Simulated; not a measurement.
Species: neutral copper. Configuration: [Ne] 3s2 3p5 3d10 4s1 4d1 (not the ground configuration). Calculated with a radial shooting solver on a logarithmic mesh with Libxc functionals: Dirac Kohn-Sham, PBEsol, spin-unpolarised, spherical densities, finite nucleus; open shells are shared between the two j in proportion to 2j + 1; Fermi nuclear charge, rms radius 3.8823 fm.

Normalised radial functions P(r) = r R(r) (large component), r in bohr:

```
   r/bohr * 3p3/2, o 4s1/2, + 4d3/2 (the largest magnitude, 1.24, reaches the edge; | marks zero, & curves that meet)
 0.002037                             &
 0.002371                             &o
 0.002783                             &o
 0.003239                             &o
 0.003801                             &o
 0.004425                             &o
 0.005193                             &o
 0.006046                             &o
 0.007095                             &o
  0.00826                             &o
 0.009693                             & o
  0.01128                             +*o
  0.01324                             +*o
  0.01554                             +*o
  0.01809                             + &
  0.02123                             + &
  0.02471                             + o*
    0.029                             + o*
  0.03376                             + o *
  0.03962                             + o  *
  0.04613                             + o   *
  0.05413                             +o      *
  0.06301                             &        *
  0.07395                            o+          *
  0.08609                            o+           *
    0.101                           o +             *
   0.1186                          o  +             *
    0.138                         o   +             *
    0.162                         o   +            *
   0.1886                         o   +         *
   0.2213                          o  |+    *
   0.2576                            o|&
   0.3023                       *     |&
   0.3519                *            |+ o
    0.413          *                  |+   o
   0.4808     *                       |+     o
   0.5642  *                          |+     o
   0.6621  *                          |+   o
   0.7708    *                        |+ o
   0.9045        *                   o|+
    1.053            *           o    |+
    1.236                 *  o        +
    1.439                 o   *       +
    1.688               o        *    +
    1.965              o            *+|
    2.306              o            +*|
    2.685                o          + *
    3.151                  o       +  *
    3.668                     o    +  *
    4.304                        o+   *
    5.051                        + o  *
     5.88                       +   o *
    6.901                      +     o*
    8.033                      +      &
    9.427                      +      &
    10.97                      +      &
    12.88                       +     &
    14.99                         +   &
    17.59                          +  &
    20.48                            +&
    24.04                            +&
    27.98                             &
    32.84                             &
```

3p3/2: eigenvalue -83.621 eV, 1 radial node at r = 0.261 bohr, <r> = 0.747 bohr, 90 % of the charge inside 1.15 bohr. 4s1/2: eigenvalue -10.573 eV, 3 radial nodes at r = 0.0674, 0.280, 0.877 bohr, <r> = 2.46 bohr, 90 % of the charge inside 3.72 bohr. 4d3/2: eigenvalue -0.705 eV, 1 radial node at r = 1.40 bohr, <r> = 9.96 bohr, 90 % of the charge inside 14.9 bohr.

The calculation behind this took 0.14 s of wall time on one thread (processor not recorded).
